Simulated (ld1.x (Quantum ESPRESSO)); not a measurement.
# LDA (PZ) TM semilocal dataset for strontium, scalar-relativistic all-electron reference.

- Element: strontium
- Generator: ld1.x (Quantum ESPRESSO) 7.5
- Type: norm-conserving Troullier–Martins (semilocal form)
- Functional: LDA (PZ)
- Relativity: scalar-relativistic
- Frozen core: [Ar] 3d10
- Valence charge: 10
- Reference configuration: 4s2 4p6 4d0 5s1 5p1
- Partial waves: 4s (bound): rc 1.90 bohr; 4p (bound): rc 2.35 bohr; 4d (bound, empty): rc 2.75 bohr
- Local potential: the d channel
- Core correction: Bessel-smoothed model core inside 1.65 bohr

Occupied shells without a wave of their own: 5p, 5s. They enter only through the test configuration that unscreens the potential, and ld1.x also counts them in the model core charge.

What the tests gave:

```
Cutoffs needed           : 30 Ry and 50 Ry (the cutoffs (Ry, on a coarse ladder) from which the occupation-weighted sum of valence levels, in a spherical-Bessel basis at the reference potential, stays within 10 and 1 mRy of its value at 400 Ry)
Ghost test               : no extra level below or beside the all-electron valence levels (s, p, d tested); the semilocal form is local in each channel, so this says nothing of the separable form that plane-wave codes build from it (spherical-Bessel basis up to 400 Ry, 20 bohr box)
Largest excitation error : -1307 meV (all-electron minus pseudo) for 4s2 4p6 4d0 5s0 5p0, out of 7 test configurations
```

The potential misses its own reference levels by up to 0.3 eV. ld1.x takes every shell without a wave as core, so the model core holds the 5p, 5s electrons as well and exchange and correlation see them twice. This cancels in the reference configuration, but the file is broken for other ones, and its errors say nothing about a proper core correction.

Generation and tests took about 3.8 s on one core of a shared server CPU.
